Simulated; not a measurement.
Gas-phase electronic energies from the program, PBE0-D4/def2-TZVP geometries. CCSD(T)/CBS adds triple-zeta CCSD(T) − MP2 to the extrapolated MP2 energy (def2 sets, frozen cores). This one scheme is used for every species. Functionals use def2-TZVPP. HSE06 is defined as in plane-wave codes. One conformer a species, not always the lowest.

`C#C[SiH](F)F` + `CBCF` → `C#C[SiH](F)CF` + `CBF`  (redistribution)

`C#C[SiH](F)F`:

Cartesian coordinates in Å:
```
C 0.269 -1.133 -1.591
C 0.096 -0.431 -0.626
Si -0.118 0.573 0.861
F 0.373 2.048 0.565
F -1.656 0.645 1.221
H 0.418 -1.750 -2.448
H 0.620 0.048 2.018
```

`CBCF`:

Cartesian coordinates in Å:
```
C -0.926 -0.444 -0.909
B 0.271 0.392 -0.372
C 0.751 0.215 1.098
F 1.824 1.006 1.480
H -0.605 -1.017 -1.788
H -1.383 -1.133 -0.194
H -1.703 0.230 -1.289
H 0.829 1.175 -1.087
H 1.025 -0.838 1.272
H -0.083 0.415 1.788
```

`C#C[SiH](F)CF`:

```xyz
10

C     0.587    1.555    2.017
C     0.106    1.086    1.015
Si   -0.573    0.364   -0.505
F    -2.151    0.178   -0.337
C     0.148   -1.351   -0.800
F     1.511   -1.236   -1.048
H     1.012    1.972    2.902
H    -0.322    1.264   -1.650
H    -0.323   -1.833   -1.663
H     0.005   -2.001    0.069
```

`CBF`:

Cartesian coordinates in Å:
```
C -0.452 -0.460 -0.239
B 0.566 0.585 0.295
F 1.252 0.351 1.405
H -0.532 -1.357 0.378
H -0.177 -0.753 -1.259
H -1.442 0.001 -0.331
H 0.785 1.634 -0.249
```

```tsv
level	ΔE (kcal/mol)
LDA (SPW92)	4.0
BHLYP-D4	5.4
CAM-B3LYP-D4	4.9
B2PLYP	5.1
PBE	3.5
HSE06	4.4
HF/def2-SVP	0.7
MP2/def2-TZVPP	5.5
```

(1) What does CCSD(T)/CBS give? (Best estimate.)

Largest T1 diagnostic among the species: 0.013.

Results:

(1) The program gave: +5.7 kcal/mol. The listed levels differ from it by -1.7, -0.3, -0.8, -0.6, -2.2, -1.3, -5.0, -0.2 kcal/mol.

Leaving LDA and LC-ωPBE aside and taking each functional with its dispersion term where it has one, the values, not all of them listed here, spread over 2.6 kcal/mol, from PBE-D4 to B97M-V. In def2-TZVPP, CCSD(T) changes the Hartree–Fock value by −1.4 kcal/mol (the triples alone add −0.4 kcal/mol) and MP2 changes it by −0.9 kcal/mol. From BLYP to BHLYP (50 % exact exchange), in def2-TZVPP and without D4, ΔE moves by +1.9 kcal/mol.

CCSD(T)/CBS has its own doubt, a few kJ/mol and more with outer-core shells, so smaller differences from it don't rank the levels.

Wall-clock times of runs on species here (7 to 10 atoms): LC-wPBE/def2-TZVPP single point (3 runs), 1.9 to 3.6 s each; CCSD(T)/def2-SVP single point (4 runs), 1.3 to 7.5 s each; BHLYP-D4/def2-TZVPP single point (4 runs), 1.3 to 4.1 s each; B3LYP-D4/def2-TZVPP single point (4 runs), 2.1 to 6.5 s each; PBE0-D4/def2-TZVP relaxation (4 runs), 18 to 26 s each; PBE0-D4/def2-TZVP vibrational analysis (4 runs), 48 s to 2.7 min each. They ran on 2 to 4 threads of AMD EPYC 7R13 or Intel Xeon Platinum 8559C (where recorded). Some hosts were shared with other jobs. The program was a development build.
